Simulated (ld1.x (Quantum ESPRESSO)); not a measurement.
Scattering properties, TM potential for Te (Z = 52)

ld1.x (Quantum ESPRESSO) 7.5 input, shortened:

```
&input
   title='Te', zed=52., rel=2, dft='PBE', iswitch=3,
   config='[Kr] 4d10 5s2 5p4 5d-2', rel_dist='average'
 /
 &inputp
   pseudotype=2, tm=.true., lloc=1,
   nlcc=.true., new_core_ps=.true.
 /
3
5S  1  0   2.00   0.00  1.70  1.70  0.0
5D  3  2  -2.00   0.25  1.95  1.95  0.0
5P  2  1   4.00   0.00  1.85  1.85  0.0
 &test
   configts(1)='5s2 5p4'
 /
```

Open shells are filled in proportion to 2j + 1 (rel_dist='average').

The phase is arctan(r·u′/u) with u = r·R(r), unwrapped; energies in Ry, scanned from -3 to 5 Ry. A pole is an energy at which the radial function vanishes at the test radius. The pseudo phase is shifted by a multiple of π to meet the all-electron one at the reference energy, and phase errors are pseudo minus all-electron; the curves can meet again beyond the range given. Levels narrower than the energy grid can be missing from the lists of poles.

```
channel  radius (bohr)  reference energy (Ry)  poles, all-electron  poles, pseudo  unbroken range about the reference energy with phases within 0.05 rad  phase error 1 Ry above the reference energy (rad)
      s           2.15                  -1.11                 1.48     0.46, 3.07                                                              below 0.1                                             -0.035
   p1/2           2.15                  -0.48                 2.97           2.83                                       not even at the reference energy                                             +0.066
   p3/2           2.15                  -0.42                 3.34           2.83                                       not even at the reference energy                                             -0.048
   d3/2           2.15                   0.25                -2.99           none                                                            -2.3 to 1.3                                             -0.041
   d5/2           2.15                   0.25                -2.87           none                                                            -2.2 to 1.3                                             -0.042
```

Note: ghost states, extra bound levels that the all-electron valence spectrum of the same l lacks: d3/2 at -122.0 eV, d5/2 at -108.2 eV. A true bound ghost makes a file unfit for plane-wave use. The potential misses its own reference levels by up to 0.5 eV.

Phases in the d3/2 channel:

```
E (Ry)  all-electron  pseudo
 -3.00        -1.559  -1.801
 -2.76        -1.695  -1.809
 -2.52        -1.747  -1.818
 -2.28        -1.778  -1.828
 -2.04        -1.802  -1.839
 -1.80        -1.823  -1.851
 -1.56        -1.844  -1.865
 -1.32        -1.864  -1.880
 -1.08        -1.887  -1.898
 -0.84        -1.911  -1.919
 -0.60        -1.939  -1.944
 -0.36        -1.971  -1.974
 -0.12        -2.009  -2.011
  0.12        -2.057  -2.057
  0.36        -2.116  -2.116
  0.60        -2.193  -2.195
  0.84        -2.296  -2.304
  1.08        -2.437  -2.460
  1.32        -2.635  -2.687
  1.56        -2.906  -3.004
  1.80        -3.238  -3.383
  2.04        -3.572  -3.733
  2.28        -3.849  -3.995
  2.52        -4.052  -4.176
  2.76        -4.197  -4.302
  3.00        -4.302  -4.392
  3.24        -4.381  -4.459
  3.48        -4.441  -4.510
  3.72        -4.489  -4.551
  3.96        -4.528  -4.585
  4.20        -4.561  -4.613
  4.44        -4.588  -4.636
  4.68        -4.612  -4.657
  4.92        -4.632  -4.675
```

Run time: the calculation behind this took 1.2 s of wall time on one thread (processor not recorded).
